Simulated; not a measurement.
Ideal-gas functions of C2H2ClOSi, SMILES `[C]#C[SiH](O)Cl` radical at 500 K and 1 bar, from a frequency run at PBE0-D4/def2-TZVP.

Molar mass 105.58 g/mol, point group C1 (symmetry number 1), electronic degeneracy 2, moments of inertia 115.655, 205.737, 294.602 u Å². Harmonic wavenumbers (cm⁻¹, unscaled): 106, 133, 198, 262, 314, 349, 539, 646, 783, 808, 869, 952, 2162, 2308, 3916.

Use S(trans) = R[1.5 ln M + 2.5 ln T − 1.1517]; rotational temperatures θ = 24.2544 K / I; S(rot) = R[ln(√π/σ · √(T³/θAθBθC)) + 1.5]; for each mode x = 1.438777 ν̃/T, S = R[x/(eˣ − 1) − ln(1 − e⁻ˣ)] and H = RT x/(eˣ − 1); 1 cm⁻¹ = 0.0119627 kJ/mol; R = 8.31446 J/(mol·K).

Q: By hand: the entropy, in J/(mol·K).

A: Translation 177.7. Rotation: θ = 0.2097, 0.1179, 0.0823 K, giving 120.5. Vibration, mode by mode: 18.22, 16.35, 13.10, 10.86, 9.43, 8.62, 5.45, 4.26, 3.12, 2.95, 2.57, 2.13, 0.12, 0.08, 0.00, in all 97.3. Electronic 5.8. Sum 401.3 J/(mol·K).

Q: By hand: H − E and G − E in kJ/mol, counted from the electronic energy.

A: Zero-point energy ½ × 14345 × 0.0119627 = 85.8; thermal vibration 24.9; translation, rotation and pV give 4 RT = 16.6. H − E = 127.3 kJ/mol, and G − E = 127.3 − 500 × 401.3/1000 = -73.4 kJ/mol.

Vibration gives 24 % of the entropy, 34.6 J/(mol·K) of it from the modes under 150 cm⁻¹: soft modes count most, and the harmonic formula is weakest for them. The sum counts one conformer and one mirror image; others add a mixing term.

Wall times of runs on this molecule (7 atoms): PBE0-D4/def2-TZVP relaxation, 57 s; PBE0-D4/def2-TZVP vibrational analysis, 1.9 min. They ran on 4 threads of Arm Neoverse V1. The hosts were shared with other jobs. The program was a development build.
